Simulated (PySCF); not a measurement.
Isomers of C6H11FOSi.

All values: PBE0/pcSseg-1 (PySCF) at GFN2-xTB geometries, gas phase, one conformer each.

Question: Rank by the lowest IAO charge on any atom, highest value first.
A. `[CH3:1][C@@H:2]1[CH2:3][CH2:4][C@@:5]1([SiH3:6])[C:7](=[O:8])[F:9]` with C4–C5–C7–O8 -28°, C1–C2–C3–C4 -134°, C2–C3–C4–C5 12°, C3–C4–C5–Si6 108°, C1–C2–C5–C4 133°
B. `[CH2:1]=[CH:2][C:3](=[O:4])[Si@@H:5]([F:6])[CH2:7][CH2:8][CH3:9]` with C1–C2–C3–O4 -3°, C2–C3–Si5–F6 13°, C3–Si5–C7–C8 -170°, Si5–C7–C8–C9 -66°
C. `[CH2:1]=[C:2]([CH3:3])[SiH2:4][C@H:5]([F:6])[C:7]([CH3:8])=[O:9]` with C1–C2–Si4–C5 101°, C2–Si4–C5–F6 60°, Si4–C5–C7–C8 105°
D. `[CH3:1][C:2]#[C:3][C@:4]([F:5])([CH2:6][CH3:7])[SiH2:8][OH:9]` with C3–C4–C6–C7 56°, C3–C4–Si8–O9 -62°, C4–Si8–O9–H -34°
E. `[CH2:1]=[C:2]([CH3:3])[C@@H:4]1[CH2:5][CH2:6][O:7][Si@H:8]1[F:9]` with C1–C2–C4–C5 3°, C2–C4–C5–C6 -164°, C4–C5–C6–O7 38°, C5–C6–O7–Si8 -19°, C6–O7–Si8–F9 -121°
F. `[CH2:1]=[C:2]([CH3:3])[CH2:4][SiH2:5][O:6]/[CH:7]=[CH:8]/[F:9]` with C1–C2–C4–Si5 -103°, C2–C4–Si5–O6 173°, C4–Si5–O6–C7 179°, Si5–O6–C7–C8 1°

Answer: A (-0.423 e), C (-0.476 e), B (-0.554 e), F (-0.575 e), E (-0.651 e), D (-0.789 e).

Question: Rank by HOMO energy, highest first.
A. `[CH2:1]=[C:2]([CH3:3])[CH2:4][SiH2:5][O:6]/[CH:7]=[CH:8]/[F:9]` with C1–C2–C4–Si5 -103°, C2–C4–Si5–O6 173°, C4–Si5–O6–C7 179°, Si5–O6–C7–C8 1°
B. `[CH2:1]=[C:2]([CH3:3])[SiH2:4][C@H:5]([F:6])[C:7]([CH3:8])=[O:9]` with C1–C2–Si4–C5 101°, C2–Si4–C5–F6 60°, Si4–C5–C7–C8 105°
C. `[CH2:1]=[CH:2][CH2:3][C@@H:4]1[CH2:5][CH2:6][O:7][Si@H:8]1[F:9]` with C1–C2–C3–C4 122°, C2–C3–C4–C5 -179°, C3–C4–C5–C6 -160°, C4–C5–C6–O7 36°, C5–C6–O7–Si8 -20°, C6–O7–Si8–F9 -119°
D. `[F:1]/[CH:2]=[CH:3]\[O:4][SiH2:5][CH2:6][CH:7]1[CH2:8][CH2:9]1` with C2–C3–O4–Si5 7°, C3–O4–Si5–C6 -119°, O4–Si5–C6–C7 -164°, Si5–C6–C7–C8 82°
E. `[CH3:1][C@@H:2]1[CH2:3][CH2:4][C@@:5]1([SiH3:6])[C:7](=[O:8])[F:9]` with C4–C5–C7–O8 -28°, C1–C2–C3–C4 -134°, C2–C3–C4–C5 12°, C3–C4–C5–Si6 108°, C1–C2–C5–C4 133°
F. `[CH2:1]=[C:2]([CH3:3])[C@@:4]1([F:5])[SiH2:6][C@@H:7]1[O:8][CH3:9]` with C1–C2–C4–F5 175°, Si6–C7–O8–C9 -153°

Answer: F (-6.33 eV), D (-6.64 eV), A (-6.82 eV), B (-7.30 eV), C (-7.64 eV), E (-8.45 eV).

Question: Rank by HOMO–LUMO gap, highest first.
A. `[CH2:1]=[CH:2][C:3](=[O:4])[Si@@H:5]([F:6])[CH2:7][CH2:8][CH3:9]` with C1–C2–C3–O4 -3°, C2–C3–Si5–F6 13°, C3–Si5–C7–C8 -170°, Si5–C7–C8–C9 -66°
B. `[CH2:1]=[C:2]([CH3:3])[CH2:4][SiH2:5][O:6]/[CH:7]=[CH:8]/[F:9]` with C1–C2–C4–Si5 -103°, C2–C4–Si5–O6 173°, C4–Si5–O6–C7 179°, Si5–O6–C7–C8 1°
C. `[F:1]/[CH:2]=[CH:3]\[O:4][SiH2:5][CH2:6][CH:7]1[CH2:8][CH2:9]1` with C2–C3–O4–Si5 7°, C3–O4–Si5–C6 -119°, O4–Si5–C6–C7 -164°, Si5–C6–C7–C8 82°
D. `[CH2:1]=[C:2]([CH3:3])[C@@H:4]1[CH2:5][CH2:6][O:7][Si@H:8]1[F:9]` with C1–C2–C4–C5 3°, C2–C4–C5–C6 -164°, C4–C5–C6–O7 38°, C5–C6–O7–Si8 -19°, C6–O7–Si8–F9 -121°
E. `[CH3:1][O:2][SiH2:3][CH2:4]/[CH:5]=[CH:6]\[CH:7]=[CH:8]\[F:9]` with C1–O2–Si3–C4 178°, O2–Si3–C4–C5 179°, Si3–C4–C5–C6 -90°, C5–C6–C7–C8 -178°
F. `[CH2:1]=[C:2]([CH3:3])[C@@:4]1([F:5])[SiH2:6][C@@H:7]1[O:8][CH3:9]` with C1–C2–C4–F5 175°, Si6–C7–O8–C9 -153°

Answer: D (7.56 eV), C (7.39 eV), B (7.05 eV), F (5.91 eV), E (5.60 eV), A (4.75 eV).

All values together:

```
                        SMILES  μ (D)  HOMO (eV)  LUMO (eV)  lowest IAO charge (e)  highest IAO charge (e)  lowest Hirshfeld charge (e)  highest Hirshfeld charge (e)
        CC#C[C@](F)(CC)[SiH2]O   1.79      -7.16       0.27             -0.789 (O)             +1.036 (Si)                   -0.306 (O)                   +0.394 (Si)
    C=C(C)[SiH2][C@H](F)C(C)=O   2.05      -7.30      -0.73             -0.476 (C)             +0.746 (Si)                   -0.242 (O)                   +0.340 (Si)
      C=C(C)[C@@H]1CCO[Si@H]1F   2.24      -7.13       0.44             -0.651 (O)             +1.379 (Si)                   -0.237 (O)                   +0.483 (Si)
C=C(C)[C@@]1(F)[SiH2][C@@H]1OC   1.14      -6.33      -0.42             -0.418 (C)             +0.634 (Si)                   -0.139 (O)                   +0.302 (Si)
          C=C(C)C[SiH2]O/C=C/F   1.83      -6.82       0.23             -0.575 (O)             +1.000 (Si)                   -0.191 (O)                   +0.407 (Si)
        C=CC[C@@H]1CCO[Si@H]1F   2.80      -7.64       0.26             -0.652 (O)             +1.368 (Si)                   -0.238 (O)                   +0.479 (Si)
       C#C[C@@](F)(CCC)[SiH2]O   0.89      -7.54      -0.12             -0.789 (O)             +1.033 (Si)                   -0.302 (O)                   +0.399 (Si)
C[C@@H]1CC[C@@]1([SiH3])C(=O)F   3.50      -8.45      -0.52             -0.423 (C)             +0.602 (Si)                   -0.229 (O)                   +0.321 (Si)
         C=CC(=O)[Si@@H](F)CCC   0.78      -6.97      -2.21             -0.554 (C)             +1.143 (Si)                   -0.224 (O)                   +0.437 (Si)
           CO[SiH2]C/C=C\C=C\F   1.87      -6.29      -0.69             -0.642 (O)             +1.021 (Si)                   -0.228 (O)                   +0.396 (Si)
           F/C=C\O[SiH2]CC1CC1   0.79      -6.64       0.75             -0.574 (O)             +1.008 (Si)                   -0.192 (O)                   +0.405 (Si)
         CO[SiH2]/C=C/C=C(\C)F   2.15      -6.48      -0.89             -0.643 (O)             +1.015 (Si)                   -0.220 (O)                   +0.388 (Si)
```

Conformers: `[CH3:1][C:2]#[C:3][C@:4]([F:5])([CH2:6][CH3:7])[SiH2:8][OH:9]` with C3–C4–C6–C7 56°, C3–C4–Si8–O9 -62°, C4–Si8–O9–H -34°; `[CH2:1]=[C:2]([CH3:3])[SiH2:4][C@H:5]([F:6])[C:7]([CH3:8])=[O:9]` with C1–C2–Si4–C5 101°, C2–Si4–C5–F6 60°, Si4–C5–C7–C8 105°; `[CH2:1]=[C:2]([CH3:3])[C@@H:4]1[CH2:5][CH2:6][O:7][Si@H:8]1[F:9]` with C1–C2–C4–C5 3°, C2–C4–C5–C6 -164°, C4–C5–C6–O7 38°, C5–C6–O7–Si8 -19°, C6–O7–Si8–F9 -121°; `[CH2:1]=[C:2]([CH3:3])[C@@:4]1([F:5])[SiH2:6][C@@H:7]1[O:8][CH3:9]` with C1–C2–C4–F5 175°, Si6–C7–O8–C9 -153°; `[CH2:1]=[C:2]([CH3:3])[CH2:4][SiH2:5][O:6]/[CH:7]=[CH:8]/[F:9]` with C1–C2–C4–Si5 -103°, C2–C4–Si5–O6 173°, C4–Si5–O6–C7 179°, Si5–O6–C7–C8 1°; `[CH2:1]=[CH:2][CH2:3][C@@H:4]1[CH2:5][CH2:6][O:7][Si@H:8]1[F:9]` with C1–C2–C3–C4 122°, C2–C3–C4–C5 -179°, C3–C4–C5–C6 -160°, C4–C5–C6–O7 36°, C5–C6–O7–Si8 -20°, C6–O7–Si8–F9 -119°; `[CH:1]#[C:2][C@@:3]([F:4])([CH2:5][CH2:6][CH3:7])[SiH2:8][OH:9]` with C2–C3–C5–C6 -59°, C3–C5–C6–C7 180°, C2–C3–Si8–O9 169°, C3–Si8–O9–H -47°; `[CH3:1][C@@H:2]1[CH2:3][CH2:4][C@@:5]1([SiH3:6])[C:7](=[O:8])[F:9]` with C4–C5–C7–O8 -28°, C1–C2–C3–C4 -134°, C2–C3–C4–C5 12°, C3–C4–C5–Si6 108°, C1–C2–C5–C4 133°; `[CH2:1]=[CH:2][C:3](=[O:4])[Si@@H:5]([F:6])[CH2:7][CH2:8][CH3:9]` with C1–C2–C3–O4 -3°, C2–C3–Si5–F6 13°, C3–Si5–C7–C8 -170°, Si5–C7–C8–C9 -66°; `[CH3:1][O:2][SiH2:3][CH2:4]/[CH:5]=[CH:6]\[CH:7]=[CH:8]\[F:9]` with C1–O2–Si3–C4 178°, O2–Si3–C4–C5 179°, Si3–C4–C5–C6 -90°, C5–C6–C7–C8 -178°; `[F:1]/[CH:2]=[CH:3]\[O:4][SiH2:5][CH2:6][CH:7]1[CH2:8][CH2:9]1` with C2–C3–O4–Si5 7°, C3–O4–Si5–C6 -119°, O4–Si5–C6–C7 -164°, Si5–C6–C7–C8 82°; `[CH3:1][O:2][SiH2:3]/[CH:4]=[CH:5]/[CH:6]=[C:7](\[CH3:8])[F:9]` with C1–O2–Si3–C4 180°, O2–Si3–C4–C5 0°, C4–C5–C6–C7 180°.

Time and hardware: 12 timed runs behind this (PBE0/pcSseg-1 NMR shielding; inputs of 20 atoms) took 32 s to 1.9 min of wall time each (median 76 s), on one thread of various AMD EPYC, Arm Neoverse and Intel Xeon processors. The hosts were shared with other jobs.
